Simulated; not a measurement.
The numbers below are computed, except where a source is named.
All-electron atom: Mn3+ in [Ar] 3d4.

Code: a radial shooting solver on a logarithmic mesh with Libxc functionals. Model: scalar-relativistic Kohn-Sham, PBEsol, spin-polarised, spherical densities, point nucleus; open shells are filled with parallel spins first.

Energy parts (eV):
total: -31436.046
kinetic: 31781.999
electron-nucleus: -74290.176
Hartree: 12433.259
exchange-correlation: -1361.129

Orbitals (lengths in bohr, moments of r in powers of bohr; r(max) is where P^2 peaks):
orbital  occ.  eigenvalue (eV)     <r^2>   r(max)
1s up       1        -6458.830  0.004995  0.03990
1s down     1        -6458.842  0.004995  0.03990
2s up       1        -780.4671   0.09256   0.2328
2s down     1        -778.4327   0.09220   0.2326
2p up       3        -666.8654   0.07538   0.1885
2p down     3        -665.3159   0.07499   0.1883
3s up       1        -123.2755    0.8201   0.7341
3s down     1        -118.5722    0.8260   0.7351
3p up       3         -91.8432    0.9247   0.7480
3p down     3         -87.2124    0.9366   0.7497
3d up       4         -42.8185     1.330   0.7369
3d down     0         -38.3723     1.420   0.7456

The highest occupied level is 3d up at -42.818 eV. Spin moment in Bohr magnetons: 4. The density falls to 0.001 e/bohr^3 at r = 2.74 bohr. For comparison, the ionisation energy in NIST's Atomic Spectra Database is 51.2 eV (semi-empirical). In exact Kohn-Sham theory the highest level is minus the ionisation energy, but local and semilocal functionals leave it too shallow, through self-interaction and a potential that decays too fast; potentials with the right tail come closer. Summed over all electrons, <r^2> = 13.20 bohr^2, which gives a Langevin (diamagnetic) susceptibility term of -10.5 x 10^-6 cm^3/mol.

Timing: the run behind this took 0.14 s of wall time on one thread (processor not recorded).
